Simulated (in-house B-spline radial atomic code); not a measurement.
The outermost shell (largest non-relativistic mean radius) with and without relativity; Dirac values are averaged over j. Computed with a B-spline radial code for spherical atoms: non-relativistic Hartree-Fock and Dirac-Hartree-Fock, averages of the configuration (point nuclei without relativity, finite nuclei with it).

For ions that NIST doesn't list, the configuration is carried over from the isoelectronic series.

```json
{"ion": "O2+", "configuration": "[He] 2s2 2p2", "outermost shell": "2s", "radius non-relativistic (bohr)": "1.0331", "radius Dirac (bohr)": "1.0321", "radius change (%)": "-0.098295", "level non-relativistic (eV)": "-67.603", "level Dirac (eV)": "-67.673", "spin-orbit splitting (eV)": "-"}
{"ion": "Sc2+", "configuration": "[Ar] 3d1", "outermost shell": "?", "radius non-relativistic (bohr)": "?", "radius Dirac (bohr)": "?", "radius change (%)": "?", "level non-relativistic (eV)": "?", "level Dirac (eV)": "?", "spin-orbit splitting (eV)": "?"}
{"ion": "Nb2+", "configuration": "[Kr] 4d3", "outermost shell": "4d", "radius non-relativistic (bohr)": "1.8254", "radius Dirac (bohr)": "1.8462", "radius change (%)": "1.141", "level non-relativistic (eV)": "-24.547", "level Dirac (eV)": "-24.166", "spin-orbit splitting (eV)": "0.17053"}
{"ion": "Ag2+", "configuration": "[Kr] 4d9", "outermost shell": "?", "radius non-relativistic (bohr)": "?", "radius Dirac (bohr)": "?", "radius change (%)": "?", "level non-relativistic (eV)": "?", "level Dirac (eV)": "?", "spin-orbit splitting (eV)": "?"}
{"ion": "Os2+", "configuration": "[Xe] 4f14 5d6", "outermost shell": "5d", "radius non-relativistic (bohr)": "1.6519", "radius Dirac (bohr)": "1.6826", "radius change (%)": "1.8579", "level non-relativistic (eV)": "-29.331", "level Dirac (eV)": "-28.27", "spin-orbit splitting (eV)": "1.1072"}
{"ion": "Hg2+", "configuration": "[Xe] 4f14 5d10", "outermost shell": "5d", "radius non-relativistic (bohr)": "1.4066", "radius Dirac (bohr)": "1.427", "radius change (%)": "1.4539", "level non-relativistic (eV)": "-36.538", "level Dirac (eV)": "-35.253", "spin-orbit splitting (eV)": "2.0836"}
{"ion": "Bi2+", "configuration": "[Xe] 4f14 5d10 6s2 6p1", "outermost shell": "6p", "radius non-relativistic (bohr)": "2.7399", "radius Dirac (bohr)": "2.6428", "radius change (%)": "-3.5461", "level non-relativistic (eV)": "-22.757", "level Dirac (eV)": "-23.291", "spin-orbit splitting (eV)": "2.6119"}
{"ion": "U2+", "configuration": "[Rn] 5f4", "outermost shell": "6p", "radius non-relativistic (bohr)": "1.9452", "radius Dirac (bohr)": "1.8324", "radius change (%)": "-5.799", "level non-relativistic (eV)": "-36.877", "level Dirac (eV)": "-40.078", "spin-orbit splitting (eV)": "9.4411"}
{"ion": "Fl2+", "configuration": "[Rn] 5f14 6d10 7s2", "outermost shell": "7s", "radius non-relativistic (bohr)": "2.7728", "radius Dirac (bohr)": "2.1077", "radius change (%)": "-23.987", "level non-relativistic (eV)": "-23.869", "level Dirac (eV)": "-34.257", "spin-orbit splitting (eV)": "-"}
```

Question: Fill in the row of Sc2+.

Answer: outermost shell: 3d; radius non-relativistic (bohr): 1.5436; radius Dirac (bohr): 1.552; radius change (%): 0.54778; level non-relativistic (eV): -24.612; level Dirac (eV): -24.453; spin-orbit splitting (eV): 0.02478.

Question: Fill in the row of Ag2+.

Answer: outermost shell: 4d; radius non-relativistic (bohr): 1.287; radius Dirac (bohr): 1.2974; radius change (%): 0.81033; level non-relativistic (eV): -36.680; level Dirac (eV): -36.11; spin-orbit splitting (eV): 0.6753.

Run times: 18 timed runs behind this took 0.03 to 2.3 s of wall time each (median 0.55 s), on one thread (processor not recorded).
